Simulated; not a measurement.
All-electron atom: Sn+ in [Kr] 4d10 5s2 5p1. Method: scalar-relativistic Kohn-Sham, exchange-only r2SCAN, spin-polarised, spherical densities, finite nucleus; open shells are filled with parallel spins first (spin-orbit coupling, left out, can overturn this in heavy ions); meta-GGA in the generalised Kohn-Sham scheme; Fermi nuclear charge, rms radius 4.6519 fm; computed with a radial shooting solver on a logarithmic mesh with Libxc functionals.

Local quantities along the radius. ELF = 1/(1 + alpha^2) is the electron localisation function; alpha = (tau - tau_W)/tau_unif compares the Pauli kinetic energy density with that of the uniform gas (summed over spins); s = |grad rho|/(2 (3 pi^2)^(1/3) rho^(4/3)) is the reduced gradient; -r V(r) is the screened charge that the Kohn-Sham potential of spin up presents (atomic units); 4 pi r^2 rho is in e/bohr. tau is taken from the large components.

| r (bohr) | ELF | alpha | s | -r V(r) | 4 pi r^2 rho |
|---|---|---|---|---|---|
| 0.002409 | 0.999 | 0.02499 | 0.5560 | 49.45 | 6.995 |
| 0.002782 | 0.999 | 0.02605 | 0.5392 | 49.35 | 8.810 |
| 0.003213 | 0.999 | 0.02745 | 0.5261 | 49.25 | 11.03 |
| 0.00374 | 0.999 | 0.02937 | 0.5163 | 49.12 | 13.89 |
| 0.00432 | 0.999 | 0.03174 | 0.5106 | 48.97 | 17.14 |
| 0.004989 | 0.999 | 0.03481 | 0.5083 | 48.81 | 20.95 |
| 0.005761 | 0.999 | 0.03881 | 0.5094 | 48.62 | 25.36 |
| 0.006654 | 0.998 | 0.04407 | 0.5139 | 48.40 | 30.33 |
| 0.007684 | 0.997 | 0.05110 | 0.5221 | 48.15 | 35.78 |
| 0.008946 | 0.996 | 0.06128 | 0.5349 | 47.84 | 41.89 |
| 0.01033 | 0.994 | 0.07481 | 0.5514 | 47.52 | 47.74 |
| 0.01193 | 0.991 | 0.09406 | 0.5723 | 47.14 | 53.32 |
| 0.01378 | 0.985 | 0.1222 | 0.5979 | 46.72 | 58.19 |
| 0.01591 | 0.974 | 0.1644 | 0.6280 | 46.25 | 61.91 |
| 0.01838 | 0.950 | 0.2293 | 0.6614 | 45.72 | 64.09 |
| 0.0214 | 0.898 | 0.3377 | 0.6969 | 45.09 | 64.45 |
| 0.02471 | 0.801 | 0.4991 | 0.7236 | 44.41 | 63.05 |
| 0.02854 | 0.647 | 0.7382 | 0.7305 | 43.59 | 60.47 |
| 0.03296 | 0.476 | 1.050 | 0.6990 | 42.67 | 57.66 |
| 0.03806 | 0.354 | 1.350 | 0.6148 | 41.73 | 55.87 |
| 0.04431 | 0.315 | 1.475 | 0.4815 | 40.72 | 56.47 |
| 0.05117 | 0.363 | 1.325 | 0.3611 | 39.57 | 60.15 |
| 0.0591 | 0.482 | 1.037 | 0.2925 | 38.41 | 66.59 |
| 0.06825 | 0.622 | 0.7788 | 0.2861 | 37.14 | 74.21 |
| 0.07882 | 0.722 | 0.6206 | 0.3255 | 35.72 | 80.44 |
| 0.09103 | 0.757 | 0.5658 | 0.3908 | 34.18 | 82.64 |
| 0.106 | 0.719 | 0.6256 | 0.4687 | 32.45 | 79.09 |
| 0.1224 | 0.594 | 0.8275 | 0.5249 | 30.68 | 71.26 |
| 0.1413 | 0.417 | 1.181 | 0.5175 | 28.78 | 62.57 |
| 0.1632 | 0.315 | 1.474 | 0.4105 | 26.91 | 57.28 |
| 0.1885 | 0.355 | 1.349 | 0.2687 | 24.96 | 57.87 |
| 0.2177 | 0.516 | 0.9691 | 0.2122 | 23.18 | 62.98 |
| 0.2535 | 0.688 | 0.6738 | 0.2610 | 21.17 | 67.73 |
| 0.2927 | 0.764 | 0.5564 | 0.3672 | 19.21 | 65.96 |
| 0.338 | 0.750 | 0.5769 | 0.5084 | 17.32 | 56.20 |
| 0.3904 | 0.610 | 0.8003 | 0.6653 | 15.44 | 41.68 |
| 0.4509 | 0.326 | 1.439 | 0.7404 | 13.45 | 28.44 |
| 0.5249 | 0.180 | 2.134 | 0.5203 | 11.88 | 21.05 |
| 0.6062 | 0.303 | 1.516 | 0.2334 | 10.26 | 20.54 |
| 0.7001 | 0.604 | 0.8096 | 0.2051 | 9.053 | 22.77 |
| 0.8085 | 0.751 | 0.5764 | 0.3145 | 7.685 | 23.55 |
| 0.9337 | 0.760 | 0.5624 | 0.4542 | 6.370 | 21.13 |
| 1.078 | 0.690 | 0.6699 | 0.6036 | 5.288 | 16.44 |
| 1.255 | 0.544 | 0.9147 | 0.7646 | 4.250 | 11.12 |
| 1.45 | 0.380 | 1.277 | 0.8918 | 3.440 | 7.141 |
| 1.674 | 0.273 | 1.633 | 0.9508 | 2.945 | 4.561 |
| 1.934 | 0.263 | 1.673 | 0.9463 | 2.615 | 3.061 |
| 2.233 | 0.355 | 1.348 | 0.9602 | 2.446 | 2.164 |
| 2.579 | 0.509 | 0.9826 | 1.074 | 2.233 | 1.535 |
| 3.002 | 0.617 | 0.7875 | 1.341 | 2.023 | 1.002 |
| 3.467 | 0.609 | 0.8021 | 1.772 | 1.827 | 0.5994 |
| 4.005 | 0.481 | 1.038 | 2.460 | 1.475 | 0.3125 |
| 4.625 | 0.267 | 1.656 | 3.577 | 1.248 | 0.1390 |
| 5.341 | 0.098 | 3.030 | 5.463 | 1.055 | 0.05191 |
| 6.168 | 0.025 | 6.199 | 8.825 | 1.132 | 0.01603 |
| 7.181 | 0.005 | 14.87 | 15.78 | 1.108 | 0.003688 |
| 8.293 | 0.001 | 39.45 | 29.76 | 1.066 | 0.0007144 |
| 9.578 | 0.000 | 125.7 | 61.81 | 1.031 | 0.0001043 |

On this mesh the ELF has minima near r = 0.044, 0.16, 0.52, 1.9 bohr, which separate the shells, and maxima near 0.091 (0.76), 0.29 (0.76), 0.93 (0.76), 3.0 (0.62).

Timing: the run behind this took 0.26 s of wall time on one thread (processor not recorded).
